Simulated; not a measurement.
Question: Coulomb parameter of the 5d shell of the rhenium ion Re3+ in the model configuration [Xe] 4f14 5d2 6p2, as a second difference U = [E(n + 0.5) + E(n - 0.5) - 2 E(n)] / (0.5)^2 with all orbitals relaxed. "Bare": the charge of the atom changes with n. "Screened": the 6p shell takes up the change at fixed total charge, which measures U(5d,5d) + U(6p,6p) - 2 U(5d,6p). All-electron calculation, scalar-relativistic Kohn-Sham, PBE, spin-unpolarised, spherical densities, finite nucleus; Fermi nuclear charge, rms radius 5.3698 fm. Program: a radial shooting solver on a logarithmic mesh with Libxc functionals. Estimate both.

Answer: U(bare) = 12.642 eV, U(screened by 6p) = 1.971 eV, against the Slater integral F0(5d,5d) = 15.516 eV with frozen orbitals.

Cost: 5 timed runs behind this took 0.22 to 0.37 s of wall time each (median 0.25 s), on one thread (processor not recorded).
